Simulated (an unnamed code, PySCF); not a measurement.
C₃H₃F₃, SMILES F/C=C\C(F)F. Atoms are numbered in the order given.

```xyz
9

F     -2.0786    -0.7366     0.0000
C     -1.6151     0.5072     0.0000
C     -0.3167     0.7894     0.0000
C      0.7550    -0.2428     0.0000
F      1.5459    -0.0890     1.0885
F      1.5459    -0.0890    -1.0885
H     -2.4133     1.2550     0.0000
H     -0.0026     1.8355     0.0000
H      0.3563    -1.2703     0.0000
```
Charge 0, spin multiplicity 1.

Geometry: PBE0-D3(BJ)/def2-SVP. Other conformers were not sampled.

Two levels are set side by side: PBE-D3(BJ)/def2-SVP (unnamed code) and PBE0-D3(BJ)/def2-SVP (unnamed code). Each level has its own optimised geometry; the coordinates shown are those of the second. Frequencies come from the Hessian of PySCF at each geometry. Differences are taken from unrounded values.

```tsv
quantity	PBE0-D3(BJ)	PBE-D3(BJ)	PBE-D3(BJ) minus PBE0-D3(BJ)
mean bond length (Å)	1.268	1.280	0.012
bond F1–C2 (Å)	1.327	1.342	0.014
bond C2–C3 (Å)	1.329	1.341	0.012
bond C3–C4 (Å)	1.488	1.494	0.006
bond C4–F5 (Å)	1.354	1.373	0.018
bond C4–F6 (Å)	1.354	1.373	0.018
bond C2–H7 (Å)	1.094	1.103	0.009
bond C3–H8 (Å)	1.092	1.100	0.008
bond C4–H9 (Å)	1.102	1.112	0.010
highest harmonic wavenumber (cm⁻¹)	3246	3150	-95
mean harmonic wavenumber (cm⁻¹)	1234	1183	-51
zero-point energy (kcal/mol)	37.05	35.51	-1.54
```

GGA bonds tend to be longer and softer than those of functionals with exact exchange. Differences between two approximate levels are no errors against the true value.
